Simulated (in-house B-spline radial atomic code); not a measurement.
Successive ionisation energies of meitnerium; each step leads to the configuration of the next row (after the last: [Ar] 3d10 4s2 4p1/2(1)). Dirac energy differences include first-order Breit, QED and recoil terms. NIST's values go from ground level to ground level; the uncertainty of those that are theory runs from under 0.1 % in few-electron ions to several per cent in heavy many-electron ones. Computed with a B-spline radial code for spherical atoms: Dirac-Hartree-Fock, jj configuration that fills j = l - 1/2 first, finite nuclei.

A number in brackets counts the electrons of a j subshell.

```tsv
ion	configuration	ionisation energy (eV)	tabulated value (eV)	tabulated kind	computed minus tabulated (eV)	highest orbital	largest mean radius (bohr)
Mt63+	[Kr] 4d10	4463.8	4464	tabulated theory	0	4d5/2	0.25632
Mt64+	[Kr] 4d3/2(4) 4d5/2(5)	4554.5	4551	tabulated theory	3	4d5/2	0.25546
Mt65+	[Kr] 4d3/2(4) 4d5/2(4)	4645.8	4640	tabulated theory	6	4d5/2	0.25461
Mt66+	[Kr] 4d3/2(4) 4d5/2(3)	4737.7	4740	tabulated theory	-2	4d5/2	0.25376
Mt67+	[Kr] 4d3/2(4) 4d5/2(2)	4830.2	4830	tabulated theory	0	4d5/2	0.25291
Mt68+	[Kr] 4d3/2(4) 4d5/2(1)	4923.4	4920	tabulated theory	3	4d5/2	0.25207
Mt69+	[Kr] 4d3/2(4)	5160.6	5160	tabulated theory	1	4d3/2	0.25123
Mt70+	[Kr] 4d3/2(3)	?	?	tabulated theory	?	?	?
Mt71+	[Kr] 4d3/2(2)	5355.3	5360	tabulated theory	-5	4d3/2	0.24939
Mt72+	[Kr] 4d3/2(1)	?	?	tabulated theory	?	?	?
Mt73+	[Ar] 3d10 4s2 4p6	?	?	tabulated theory	?	?	?
Mt74+	[Ar] 3d10 4s2 4p1/2(2) 4p3/2(3)	5936.7	5930	tabulated theory	7	4p3/2	0.24663
Mt75+	[Ar] 3d10 4s2 4p1/2(2) 4p3/2(2)	6031.2	6030	tabulated theory	1	4p3/2	0.24581
Mt76+	[Ar] 3d10 4s2 4p1/2(2) 4p3/2(1)	6126.2	6130	tabulated theory	-4	4p3/2	0.24499
Mt77+	[Ar] 3d10 4s2 4p1/2(2)	7034.8	7030	tabulated theory	5	4p1/2	0.22016
```

Fill in the row of Mt70+.

ionisation energy (eV): 5257.6; tabulated value (eV): 5250; computed minus tabulated (eV): 8; highest orbital: 4d3/2; largest mean radius (bohr): 0.25031.

Fill in the row of Mt72+.

ionisation energy (eV): 5453.6; tabulated value (eV): 5450; computed minus tabulated (eV): 4; highest orbital: 4d3/2; largest mean radius (bohr): 0.24848.

Fill in the row of Mt73+.

ionisation energy (eV): 5842.7; tabulated value (eV): 5840; computed minus tabulated (eV): 3; highest orbital: 4p3/2; largest mean radius (bohr): 0.24758.

Run times: 16 timed runs behind this took 0.31 to 0.66 s of wall time each (median 0.48 s), on one thread (processor not recorded).
